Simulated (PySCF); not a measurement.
Series: Zn4O(carboxylate)6. Gas-phase values, no solvent. Each species was relaxed from one start; no search for lower structures was made at this level. Multiplicities of some members were assumed.

The numbers are results of PBE0-D3(BJ)/def2-SVP // PBE-D3(BJ)/def2-SVP in PySCF, not measurements. All candidates: neutral, multiplicity 1. 

The HOMO comes out as -7.68 eV. The LUMO comes out as -1.31 eV and the HOMO–LUMO gap is 6.37 eV.

Name which member has these values.
(A) Zn4O(CH2=C(CH3)CO2)5(CF3CO2)
(B) Zn4O(CF3CO2)6
(C) Zn4O(CH2=C(CH3)CO2)6

A, Zn4O(CH2=C(CH3)CO2)5(CF3CO2). The others give Zn4O(CF3CO2)6: -9.82 eV, -1.96 eV, 7.86 eV; Zn4O(CH2=C(CH3)CO2)6: -7.55 eV, -1.15 eV, 6.41 eV
